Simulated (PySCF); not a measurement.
Someone meant to run PySCF with HF/6-31G on C4H12Ge, charge +1, doublet, geometry from GFN2-xTB (a state made from the parent by changing its charge; the spin is typed, not shown lowest).

The PySCF input:
```python
from pyscf import gto, scf

mol = gto.Mole()
mol.atom = '''
C    -0.48205252   -0.96009797   -1.71425244
Ge   -0.00000000   -0.00000000    0.00000000
C     0.13979984    1.92665059   -0.60108043
C    -1.38582476   -0.69750621    1.29838323
C     1.72807744   -0.26904641    1.01694964
H    -1.45657332   -0.64326760   -2.07542220
H    -0.49790885   -2.02649429   -1.50552665
H     0.27774436   -0.72083335   -2.45355596
H     0.31669866    2.53824831    0.27964314
H    -0.79965512    2.19475665   -1.07716035
H     0.95675581    2.05479757   -1.30583369
H    -2.36690453   -0.51581762    0.86769691
H    -1.25368661   -1.76188944    1.47200266
H    -1.26648825   -0.15660439    2.23341937
H     1,78839900   -1.31731892    1.29729694
H     2.54811473    0.00406360    0.35818660
H     1.75350412    0.35035948    1.90925323
'''
mol.basis = '6-31g'
mol.charge = 1
mol.spin = 1
mol.verbose = 4
mol.build()

mf = scf.UHF(mol)
mf.kernel()
```

It wrote (shortened):

```
PySCF version 2.14.0

[INPUT] verbose = 4
[INPUT] num. atoms = 17
[INPUT] num. electrons = 67
[INPUT] charge = 1
[INPUT] spin (= nelec alpha-beta = 2S) = 1
[INPUT] symmetry False subgroup None
[INPUT] Mole.unit = angstrom
[INPUT] Symbol           X                Y                Z      unit          X                Y                Z       unit  Magmom
[INPUT]  1 C     -0.482052520000  -0.960097970000  -1.714252440000 AA   -0.910947240456  -1.814322216051  -3.239467619967 Bohr   0.0
[INPUT]  2 Ge     0.000000000000   0.000000000000   0.000000000000 AA    0.000000000000   0.000000000000   0.000000000000 Bohr   0.0
[INPUT]  3 C      0.139799840000   1.926650590000  -0.601080430000 AA    0.264183409858   3.640841952832  -1.135877391536 Bohr   0.0
[INPUT]  4 C     -1.385824760000  -0.697506210000   1.298383230000 AA   -2.618829253041  -1.318095707083   2.453588709428 Bohr   0.0
[INPUT]  5 C      1.728077440000  -0.269046410000   1.016949640000 AA    3.265593083640  -0.508424029697   1.921756302075 Bohr   0.0
[INPUT]  6 H     -1.456573320000  -0.643267600000  -2.075422200000 AA   -2.752524655148  -1.215599588806  -3.921979550842 Bohr   0.0
[INPUT]  7 H     -0.497908850000  -2.026494290000  -1.505526650000 AA   -0.940911361497  -3.829519201095  -2.845033041734 Bohr   0.0
[INPUT]  8 H      0.277744360000  -0.720833350000  -2.453555960000 AA    0.524860773043  -1.362177612953  -4.636548795694 Bohr   0.0
[INPUT]  9 H      0.316698660000   2.538248310000   0.279643140000 AA    0.598473731417   4.796594142040   0.528448947213 Bohr   0.0
[INPUT] 10 H     -0.799655120000   2.194756650000  -1.077160350000 AA   -1.511129170906   4.147488978568  -2.035538053741 Bohr   0.0
[INPUT] 11 H      0.956755810000   2.054797570000  -1.305833690000 AA    1.808006448986   3.883004648722  -2.467668038330 Bohr   0.0
[INPUT] 12 H     -2.366904530000  -0.515817620000   0.867696910000 AA   -4.472801324692  -0.974754032025   1.639709519031 Bohr   0.0
[INPUT] 13 H     -1.253686610000  -1.761889440000   1.472002660000 AA   -2.369124338934  -3.329488503363   2.781681882031 Bohr   0.0
[INPUT] 14 H     -1.266488250000  -0.156604390000   2.233419370000 AA   -2.393315932480  -0.295939407005   4.220550930599 Bohr   0.0
[INPUT] 15 H      1.000000000000 78839900.000000000000  -1.317318920000 AA    1.889726124565 148985818.688097029924  -2.489371977508 Bohr   0.0
[INPUT] 16 H      2.548114730000   0.004063600000   0.358186600000 AA    4.815238973670   0.007679091080   0.676874575489 Bohr   0.0
[INPUT] 17 H      1.753504120000   0.350359480000   1.909253230000 AA    3.313642545096   0.662083462345   3.607965707141 Bohr   0.0

nuclear repulsion = 377.257881632886
number of shells = 55
number of NR pGTOs = 226
number of NR cGTOs = 87
basis = 6-31g
ecp = {}

******** <class 'pyscf.scf.uhf.UHF'> ********
method = UHF
initial guess = minao
damping factor = 0
level_shift factor = 0
DIIS = <class 'pyscf.scf.diis.CDIIS'>
diis_start_cycle = 1
diis_space = 8
diis_damp = 0
SCF conv_tol = 1e-09
SCF conv_tol_grad = None
SCF max_cycles = 50
direct_scf = True
direct_scf_tol = 1e-13
number electrons alpha = 34  beta = 33
Set gradient conv threshold to 3.16228e-05
init E= -2232.54456218322

cycle= 1 E= -2232.87004568419  delta_E= -0.325  |g|= 0.349  |ddm|=  2.3
cycle= 2 E= -2232.96344546229  delta_E= -0.0934  |g|= 0.138  |ddm|= 0.595
cycle= 3 E= -2232.97674028045  delta_E= -0.0133  |g|= 0.0414  |ddm|= 0.169
cycle= 4 E= -2232.97853483439  delta_E= -0.00179  |g|= 0.0116  |ddm|= 0.0763
cycle= 5 E= -2232.97874350165  delta_E= -0.000209  |g|= 0.00503  |ddm|= 0.0207
cycle= 6 E= -2232.97880918422  delta_E= -6.57e-05  |g|= 0.00168  |ddm|= 0.0149
cycle= 7 E= -2232.97882059019  delta_E= -1.14e-05  |g|= 0.000701  |ddm|= 0.00694
cycle= 8 E= -2232.97882209291  delta_E= -1.5e-06  |g|= 0.000216  |ddm|= 0.00279
cycle= 9 E= -2232.9788222282  delta_E= -1.35e-07  |g|= 8.66e-05  |ddm|= 0.000789
cycle= 10 E= -2232.97882225929  delta_E= -3.11e-08  |g|= 4.8e-05  |ddm|= 0.000306
cycle= 11 E= -2232.97882227368  delta_E= -1.44e-08  |g|= 2.19e-05  |ddm|= 0.000234
cycle= 12 E= -2232.9788222768  delta_E= -3.12e-09  |g|= 7.3e-06  |ddm|= 0.000129
cycle= 13 E= -2232.97882227703  delta_E= -2.34e-10  |g|= 3.66e-06  |ddm|= 2.85e-05
Extra cycle  E= -2232.97882227708  delta_E= -4.37e-11  |g|= 2.23e-06  |ddm|= 6.25e-06
converged SCF energy = -2232.97882227708  <S^2> = 0.75  2S+1 = 2
```

### Question
What went wrong, and how is it mended?

### Answer
A coordinate of atom 15 has a decimal comma. The run ends without an error, but with the wrong result: -2232.97882 Eh against -2233.10885 Eh for the correct input (81.6 kcal/mol). Signs: nuclear repulsion 377.26 Eh in place of 391.14 Eh; <S^2> 0.75 in place of 0.79. Mend: use a decimal point.
```diff
 mol.atom = '''
-C    -0.48205252   -0.96009797   -1.71425244
-Ge   -0.00000000   -0.00000000    0.00000000
-C     0.13979984    1.92665059   -0.60108043
-C    -1.38582476   -0.69750621    1.29838323
-C     1.72807744   -0.26904641    1.01694964
-H    -1.45657332   -0.64326760   -2.07542220
-H    -0.49790885   -2.02649429   -1.50552665
-H     0.27774436   -0.72083335   -2.45355596
-H     0.31669866    2.53824831    0.27964314
-H    -0.79965512    2.19475665   -1.07716035
-H     0.95675581    2.05479757   -1.30583369
-H    -2.36690453   -0.51581762    0.86769691
-H    -1.25368661   -1.76188944    1.47200266
-H    -1.26648825   -0.15660439    2.23341937
-H     1,78839900   -1.31731892    1.29729694
-H     2.54811473    0.00406360    0.35818660
-H     1.75350412    0.35035948    1.90925323
+    C    -0.482053   -0.960098   -1.714252
+    Ge   -0.000000   -0.000000    0.000000
+    C     0.139800    1.926651   -0.601080
+    C    -1.385825   -0.697506    1.298383
+    C     1.728077   -0.269046    1.016950
+    H    -1.456573   -0.643268   -2.075422
+    H    -0.497909   -2.026494   -1.505527
+    H     0.277744   -0.720833   -2.453556
+    H     0.316699    2.538248    0.279643
+    H    -0.799655    2.194757   -1.077160
+    H     0.956756    2.054798   -1.305834
+    H    -2.366905   -0.515818    0.867697
+    H    -1.253687   -1.761889    1.472003
+    H    -1.266488   -0.156604    2.233419
+    H     1.788399   -1.317319    1.297297
+    H     2.548115    0.004064    0.358187
+    H     1.753504    0.350359    1.909253
 '''
```
